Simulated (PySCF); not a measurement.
## Correlation energy of N (nitrogen, neutral)

[He] 2s1 2p4, high-spin 4P determinant (an excited configuration). All numbers are calculated (PySCF 2.14, scalar relativity by spin-free X2C-1e, in dyall-acv3z (15s9p4d2f, 76 functions)). Frozen: nothing; 7 electrons correlated; the 5 highest virtual orbitals of each spin left out.

```json
{"level": "CCSD", "correlation energy (mhartree)": "-167.23"}
{"level": "(T)", "correlation energy (mhartree)": "-5.26"}
{"level": "CCSD(T)", "correlation energy (mhartree)": "-172.49"}
```

Diagnostics: T1 = 0.023, D1 = 0.0718, largest double amplitude 0.140.

Question: Is a single reference adequate?

Answer: Mostly. T1 lies below 0.03, but a double amplitude of this size points to a near-degeneracy that CCSD handles and MP2 describes poorly.

Time and hardware: the PySCF run behind this needed 22 s of wall time on one thread of Arm Neoverse N1. The host was shared with other jobs. Work shared with other runs, such as the integrals, isn't counted.
